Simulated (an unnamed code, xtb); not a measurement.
## Two structures of C2HFSn

Structure I: a singlet given by its coordinates. Structure II: `C#[C][Sn][F]`, a singlet. Both are isolated molecules in the gas phase, relaxed with PBE-D3(BJ)/def2-SVP.

I (Å):

```yaml
atoms:
  - { symbol: C, position_ang: [-0.1690, 0.3672, 0.5128] }
  - { symbol: C, position_ang: [0.5778, 0.3926, -0.6089] }
  - { symbol: F, position_ang: [1.4716, -0.4723, -1.1028] }
  - { symbol: Sn, position_ang: [-0.6002, 2.2003, -0.5912] }
  - { symbol: H, position_ang: [-0.2992, -0.3260, 1.3611] }
```

Close contacts (Å): C1–C2 1.35, C1–Sn4 2.18, C2–F3 1.34, C2–Sn4 2.16, C1–H5 1.10.

II (Å):

```json
{"atom": "C", "x (Å)": "-0.0517", "y (Å)": "-0.6405", "z (Å)": "1.2500"}
{"atom": "C", "x (Å)": "0.4121", "y (Å)": "-0.4155", "z (Å)": "0.1264"}
{"atom": "F", "x (Å)": "-0.1061", "y (Å)": "-0.1364", "z (Å)": "-2.8978"}
{"atom": "Sn", "x (Å)": "1.4783", "y (Å)": "0.0101", "z (Å)": "-1.7182"}
{"atom": "H", "x (Å)": "-0.4812", "y (Å)": "-0.8407", "z (Å)": "2.2246"}
```

Question: Estimate E(II) − E(I) at the level CCSD(T)/def2-TZVPP.

Answer: Calculated at CCSD(T)/def2-TZVPP: E(II) − E(I) = −30.0 kcal/mol, so structure II lies lower.

How the difference moves with the method:

```tsv
level	geometry	E(II) − E(I) (kcal/mol)	departure from the last row (kcal/mol)	job, with rough time for the two
GFN2-xTB	GFN2-xTB	−44.2	−14.2	optimisation
HF/STO-3G	GFN2-xTB	+8.9	+38.9	single point, 3.5 s
r2SCAN-D4/def2-SVP	GFN2-xTB	−16.6	+13.4	single point, 9 s
PBE-D3(BJ)/def2-SVP	PBE-D3(BJ)/def2-SVP	−16.2	+13.8	optimisation, 43 s
HF/def2-TZVPP	PBE-D3(BJ)/def2-SVP	−36.9	−6.9	part of the CCSD(T) run
MP2/def2-TZVPP	PBE-D3(BJ)/def2-SVP	−30.6	−0.5	part of the CCSD(T) run
CCSD(T)/def2-TZVPP	PBE-D3(BJ)/def2-SVP	−30.0		single point, 6.5 min
```

HF/STO-3G puts the two in the other order. The largest departure from CCSD(T)/def2-TZVPP is that of HF/STO-3G, 38.9 kcal/mol.

With harmonic frequencies from PBE-D3(BJ)/def2-SVP (ideal gas, rigid rotor, one conformer each, 298.15 K, 1 atm): on the last row, ΔE + ΔZPE = −31.3, ΔH = −30.5, ΔG = −32.4 kcal/mol.

The correlated steps freeze 7 core orbitals; the filled d shell of Sn is correlated, in a basis made for valence electrons. Atoms past krypton carry core potentials in the def2 sets, other sets are all-electron and non-relativistic, and no spin–orbit term is included. Codes used: unnamed code, xtb 6.7.1; the last row on 1 thread of AMD EPYC (Zen 3) on a shared host.

Wall time of the runs with 5 atoms in the input: unnamed code (10 runs), 1.8 s to 3.2 min each. They ran on one thread of AMD EPYC (Zen 3). The machines were shared with other jobs. The unnamed code was a development build.
